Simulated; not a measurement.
Results of a calculation; reference values are marked as such.
Kinetic energies: the exact non-interacting value of the Kohn-Sham orbitals and orbital-free approximations, as 100 (|E| - |E exact|)/|E exact|, negative where the magnitude is too small. Species: Be+ [He] 2s1; Ba+ [Xe] 6s1; Rh4+ [Kr] 4d5; Sn2+ [Kr] 4d10 5s2; N6+ 1s1. Level of theory: non-relativistic Kohn-Sham, PBE, spin-polarised, spherical densities, point nucleus (a radial shooting solver on a logarithmic mesh with Libxc functionals). Every spin shell is full or empty, so the densities are truly spherical. Functionals are evaluated on that one density, not self-consistently.

functional           Be+      Ba+     Rh4+     Sn2+      N6+
exact (hartree)  14.2488  7882.87  4681.93  6021.76  24.4548
Thomas-Fermi      -10.04    -5.15    -5.45    -5.29    -8.33
TF + vW           +85.82   +34.90   +37.65   +36.28   +91.67
TF + vW/9          +0.61    -0.70    -0.67    -0.67    +2.78
APBEK              +0.36    +0.08    +0.14    +0.13    +2.12
revAPBEK           +1.21    +0.25    +0.33    +0.31    +3.02
Perdew 92          +0.63    -0.69    -0.66    -0.66    +2.81
Pearson            -3.96    -0.92    -0.94    -0.91    -2.30
DePristo-Kress     -0.15    -0.14    -0.06    -0.09    +2.95

Run times: 5 timed runs behind this took 0.09 to 0.35 s of wall time each (median 0.28 s), on one thread (processor not recorded).
